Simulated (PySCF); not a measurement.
Unknown compound

Molecular formula: C5H8OSi. Simulated spectra:

1H NMR (300 MHz, computed): δ 7.03 (d, 1H), 6.39 (m, 1H), 4.73 (m, 2H), 4.03 (t, 1H), 3.87 (s, 3H).

13C{1H} NMR (computed): δ 180.5 (C), 156.0 (CH), 137.0 (CH), 83.3 (CH), 56.7 (CH3).

PySCF calculation with NMR shieldings at PBE0/pcSseg-1/GIAO and GFN2-xTB structure; rapidly exchanging positions averaged, one conformer, in vacuum, no relativistic terms.

Scale: TMS for 1H (σref 31.72) and 13C (σref 186.93) (reference shieldings calculated alike).

Which candidate is it?
A. C=C1[SiH2]OC=C1C
B. C=C1CC=C[SiH2]O1
C. COC1=C[SiH2]C=C1
D. C=C1C=CCO[SiH2]1

## Answers

C. 

Rings plus π bonds: 3 (1 ring in the answer). 5 carbon signals for 5 carbons: no two carbons are equivalent. Carbon types of the structure: 1 × C, 3 × CH, 1 × CH3, leaving 2 H on heteroatoms. δC 180.5: alkene carbon bearing oxygen; an sp2 carbon further deshielded by the attached heteroatom. δC 156.0, 137.0: alkene CH; the olefinic region. δC 83.3: β carbon of an enol-ether or enamine type C=C; the O or N lone pair pushes π density onto this β carbon and shields it. δH 4.03: hydrogen on a β carbon of an enol-ether or enamine type C=C; lone-pair donation from O or N shields it, upfield of ordinary alkene protons. δH 3.87: hydrogen on a methyl carbon bonded to O; its carbon carries O, an electronegative neighbour.

The others: C=C1CC=C[SiH2]O1 would give 6 signals for carbon-bound and other non-exchanging H, not 5; C=C1[SiH2]OC=C1C has carbons computed at 159.8, 153.2, 124.9, 123.2, 12.0, with a different DEPT pattern; C=C1C=CCO[SiH2]1 would give 6 signals for carbon-bound and other non-exchanging H, not 5.

Shifts are as computed. Against solution values, carbons near 30 ppm lie about +3 ppm off and those near 130 ppm about +5 ppm. Of 1211 compounds with measured shifts, 218 miss one by over three times the rms of a fit or turn the order of signals round; such compounds aren't used in these exercises. Multiplicities follow the n + 1 count of equivalent neighbours, as no J values were calculated; m marks all less simple cases, F and P coupling included.

Cost: 4 timed runs behind this (PBE0/pcSseg-1 NMR shielding; inputs of 15 atoms) took 15 to 40 s of wall time each, on one thread of various AMD EPYC, Arm Neoverse and Intel Xeon processors. The hosts were shared with other jobs.
